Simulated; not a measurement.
CH5ClNSi (`CN[SiH]Cl`) radical. The species carries charge 0 and has multiplicity 2. The geometry is a stationary point of PBE0-D4/def2-TZVP. It is one conformer, not always the lowest.

```xyz
9

C    -0.354    0.620    1.023
N    -0.129    0.384   -0.386
Si    0.962   -0.741   -1.062
Cl    0.586   -2.624   -0.276
H    -1.421    0.738    1.232
H    -0.005   -0.241    1.597
H     0.171    1.507    1.393
H    -0.481    1.108   -0.993
H     0.671   -0.752   -2.527
```

**Question.** What is the dipole moment at ωB97M-V/def2-TZVPP? (Estimate.)

**Answer.** Computed: 2.62 D, with components (-0.66, 2.52, 0.20) D in this frame, pointing from negative to positive charge.

**Question.** And with PBE, r2SCAN, B3LYP? (An estimate is asked.)

**Answer.** The calculation gave: PBE 2.67 D, r2SCAN 2.68 D, B3LYP 2.66 D.

**Question.** Give the Mulliken charges with ωB97M-V, PBE, B3LYP in def2-TZVPP. (Best estimate.)

**Answer.** The calculation gave: 
```json
{"atom": "C1", "ωB97M-V": "-0.22", "PBE": "-0.18", "B3LYP": "-0.17"}
{"atom": "N2", "ωB97M-V": "-0.24", "PBE": "-0.21", "B3LYP": "-0.26"}
{"atom": "Si3", "ωB97M-V": "0.26", "PBE": "0.25", "B3LYP": "0.33"}
{"atom": "Cl4", "ωB97M-V": "-0.23", "PBE": "-0.23", "B3LYP": "-0.26"}
{"atom": "H5", "ωB97M-V": "0.12", "PBE": "0.10", "B3LYP": "0.10"}
{"atom": "H6", "ωB97M-V": "0.11", "PBE": "0.09", "B3LYP": "0.09"}
{"atom": "H7", "ωB97M-V": "0.12", "PBE": "0.10", "B3LYP": "0.10"}
{"atom": "H8", "ωB97M-V": "0.11", "PBE": "0.14", "B3LYP": "0.13"}
{"atom": "H9", "ωB97M-V": "-0.02", "PBE": "-0.05", "B3LYP": "-0.06"}
```

B3LYP here is the variant with VWN-RPA as its local correlation; programs differ in this.

Wall-clock times of runs on this molecule (9 atoms): PBE0-D4/def2-TZVPP single point, 3.6 s; B97M-V/def2-TZVPP single point, 11 s; wB97M-V/def2-TZVPP single point, 11 s; PBE0-D4/def2-TZVP relaxation, 40 s; PBE0-D4/def2-TZVP vibrational analysis, 1.7 min. They ran on 4 threads of Arm Neoverse V2. The hosts were shared with other jobs. The program was a development build.
